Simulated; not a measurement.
Reactions of `CBC1[SiH2][SiH2]1`.

Gas-phase electronic energies from the program, PBE0-D4/def2-TZVP geometries. CCSD(T)/CBS adds triple-zeta CCSD(T) − MP2 to the extrapolated MP2 energy (def2 sets, frozen cores). This one scheme is used for every species. Double bonds are as drawn, so ΔE can hold a change between cis and trans. DFT in def2-TZVPP. def2 core potentials past Kr. For Se, Te outer-core shells are correlated without core-valence functions, which leaves a few kJ/mol of doubt a bond. Scalar relativity is left out up to krypton. One conformer a species, not always the lowest. Close contacts that the SMILES don't draw, and that count in the energies: Se···B 2.35 Å in `CBC[SeH]`.

```
                                                           reaction  ωB97M-V (kJ/mol)  CCSD(T)/CBS(def2) (kJ/mol)
  `CBC1[SiH2][SiH2]1` + `B/C=C/O` → `CB/C=C/O` + `BC1[SiH2][SiH2]1`                14                          13
`CBC1[SiH2][SiH2]1` + `CNC=[Se]` → `CBNC=[Se]` + `CC1[SiH2][SiH2]1`               -62                         -66
         `CBC1[SiH2][SiH2]1` + H₂Te → `CB[TeH]` + `C1[SiH2][SiH2]1`               -13                         -22
    `CBC1[SiH2][SiH2]1` + `C[SeH]` → `CBC[SeH]` + `C1[SiH2][SiH2]1`                27                          25
```

Largest T1 diagnostic: 0.017, for `CBNC=[Se]`.

Wall times of runs on species here (3 to 14 atoms): PBE0-D4/def2-TZVPP single point (12 runs), 0.25 to 4.5 s each; PBE0-D4/def2-TZVP vibrational analysis (9 runs), 1.5 s to 7.5 min each. They ran on 2 to 4 threads of various AMD EPYC, Arm Neoverse and Intel Xeon processors (where recorded). Some hosts were shared, so the times are rough. The program was a development build.
